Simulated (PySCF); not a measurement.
Compound: C₄H₇F₅N₂Si.
Z-matrix (Å and degrees, PBE0-D3(BJ)/def2-SVP geometry), rows numbered from 1:
```
C 
N   1  1.4445
Si  2  1.7133  1  125.24
N   3  1.7768  2  112.85  1    75.51
C   4  1.2554  3  123.73  2  -119.51
C   5  1.5210  4  121.05  3   177.68
F   6  1.3338  5  111.50  4   -16.30
F   6  1.3514  5  108.55  4  -136.41
C   6  1.5398  5  112.72  4   105.33
F   9  1.3322  6  109.52  5    56.81
F   9  1.3261  6  110.13  5   -62.55
F   9  1.3236  6  110.84  5   176.77
H   1  1.1058  2  113.65  3   -95.04
H   1  1.1030  2  111.44  3   142.93
H   1  1.1015  2  109.79  3    24.87
H   2  1.0141  1  114.08  3   159.00
H   3  1.4870  2  108.65  1  -167.93
H   3  1.4995  2  108.75  1   -44.38
H   5  1.1121  4  126.10  3    -1.58
```

Method used: TDDFT PBE0/def2-SVPD, vertical, gas phase, core orbitals frozen in the response (PySCF).

Kohn–Sham orbitals with the atoms that hold most of them (Löwdin shares over 4%, at most four atoms; ? is withheld):

```csv
orbital,ε (eV),atoms
LUMO+2,0.68,"Si3 20%, C5 12%, H19 10%, H18 9%"
LUMO+1,0.36,"Si3 24%, C1 19%, H16 10%, N2 7%"
LUMO,-1.75,"C5 35%, N4 34%, C6 6%, Si3 6%"
HOMO,?,?
HOMO-1,-7.88,?
HOMO-2,-9.64,"Si3 27%, H17 25%, N4 13%, C5 10%"
HOMO-3,-10.25,"N2 19%, Si3 15%, H18 12%, C1 12%"
```

(1) Give the leading atoms of the HOMO.

(2) Which atoms hold the HOMO-1, and with what shares?

(3) What is the HOMO energy, and the HOMO–LUMO gap?

Answers

(1) N2 (bonded to C, Si and H) 52%; C1 (bonded to N and 3 H) 11%; N4 (bonded to C and Si) 9%; Si3 (bonded to 2 N and 2 H) 8%. By element: nitrogen 61%, carbon 11% or more, silicon 8%.

(2) N4 (bonded to C and Si) 51%; C5 (bonded to C, N and H) 12%; Si3 (bonded to 2 N and 2 H) 8%; N2 (bonded to C, Si and H) 8%. By element: nitrogen 59%, carbon 12% or more, silicon 8%.

(3) ε(HOMO) = -7.28 eV; the gap is 5.53 eV (0.2034 hartree).

How does S1 compare with the orbital gap of 5.53 eV?

S1 is at 3.93 eV (f = 0.0003), 1.61 eV below the gap, made of HOMO-1→LUMO (59%), HOMO→LUMO (40%). Its leading pair isn't HOMO and LUMO; the energies of that pair differ by 6.13 eV. Without the coupling terms of the response equations the lowest excitation would equal the gap.

One configuration dominates each of S3 and S4. Which, and how do the shares of the two leading atoms of either orbital change from the occupied to the empty one?

- S3 (6.29 eV, f 0.0010), HOMO→LUMO+1 (94%): N2 52% → 7%, C1 11% → 19%, Si3 8% → 24%
- S4 (6.77 eV, f 0.076), HOMO-2→LUMO (84%): Si3 27% → 6%, H17 25% → at most 6%, C5 10% → 35%, N4 13% → 34%

Löwdin shares depend on the basis, the more so with diffuse functions.

Hardware: AMD EPYC 7B13, 2 threads, no GPU, shared host with 128 logical CPUs at a one-minute load of 38. Cost: 63 s wall, 2.4 min CPU, 1.8 GiB resident at most.

One conformer stands for the species.
